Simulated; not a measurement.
Calculated with an electronic-structure code (gas phase, PBE0-D4/def2-TZVP geometries, no zero-point term in ΔE). CCSD(T)/CBS is the MP2 limit (def2-TZVPP, def2-QZVPP) plus CCSD(T) − MP2 in def2-TZVPP, frozen cores. DFT in def2-TZVPP. B3LYP here is the variant with VWN-RPA as its local correlation; programs differ in this. Scalar relativity is left out up to krypton. Each species was taken in one conformer, which may not be the lowest.

Reaction (formal exchange of groups at a Zn–B bond): `[F][Zn][BH][SiH3]` + `CC(O)S` → `C[CH](S)[Zn][F]` + `OB[SiH3]`

```csv
level,ΔE (kJ/mol)
r2SCAN-D4,-185.6
PBE,-182.6
PBE0,-182.5
B3LYP,-186.1
HF/def2-TZVPP,-179.0
MP2/def2-TZVPP,-200.9
MP2/def2-QZVPP,-201.0
SCS-MP2/def2-QZVPP,-195.8
```

(1) What does CCSD(T)/CBS give? (Estimate.)

Largest T1 diagnostic among the species: 0.016.

## Answers

(1) The calculation gave: -189.0 kJ/mol. The listed levels differ from it by 3.4, 6.4, 6.5, 2.9, 10.0, -11.9, -12.0, -6.8 kJ/mol.

In def2-TZVPP, CCSD(T) changes the Hartree–Fock value by −10.3 kJ/mol (the triples alone add −2.1 kJ/mol) and MP2 changes it by −21.9 kJ/mol.

CCSD(T)/CBS has its own doubt, a few kJ/mol, so smaller differences from it don't rank the levels.

Wall-clock times of runs on species here (8 to 10 atoms): PBE0-D4/def2-TZVPP single point (4 runs), 1.9 to 12 s each; PBE0-D4/def2-TZVP vibrational analysis (3 runs), 57 s to 2.4 min each. They ran on 2 to 4 threads of various AMD EPYC, Arm Neoverse and Intel Xeon processors. The hosts were shared, and the program was a development build.
